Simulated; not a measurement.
Charge is removed step by step from the 1s down level of Np3+, starting from 1s(up 1, down 1) 2s2 2p6 3s2 3p6 3d10 4s2 4p6 4d10 4f14 5s2 5p6 5d10 5f4 6s2 6p6. All-electron calculation, scalar-relativistic Kohn-Sham, PBE, spin-polarised, spherical densities, finite nucleus; open shells are filled with parallel spins first (spin-orbit coupling, left out, can overturn this in heavy ions); Fermi nuclear charge, rms radius 5.7436 fm. Program: a radial shooting solver on a logarithmic mesh with Libxc functionals.

removed (e)  E - E(0) (eV)  eigenvalue (eV)  E minus straight line (eV)
0                    0.000          -119048                       0.000
0.125              14872.0          -119226                     -73.922
0.25                 29766          -119401                    -125.644
0.375                44682          -119573                    -155.526
0.5                  59620          -119741                    -164.015
0.625                74578          -119902                    -151.696
0.75                 89556          -120054                    -119.364
0.875               104553          -120191                     -68.177
1                   119567          -120297                       0.000

Removing the whole electron costs 119567 eV by Delta-SCF, against 119048 eV from minus the eigenvalue at the starting occupation. Slater's transition state (half an electron removed) gives 119741 eV. Integrating minus the eigenvalue over the occupation (Janak's theorem) gives 119721 eV. In this scalar-relativistic scheme the density is built from large components alone, so the theorem holds only approximately. The mean slope of the eigenvalue, de/dn, is 1250 eV per electron.

Cost: 9 timed runs behind this took 0.3 to 0.32 s of wall time each (median 0.31 s), on one thread of Arm Neoverse V2. The hosts were shared with other jobs, which can slow a run.
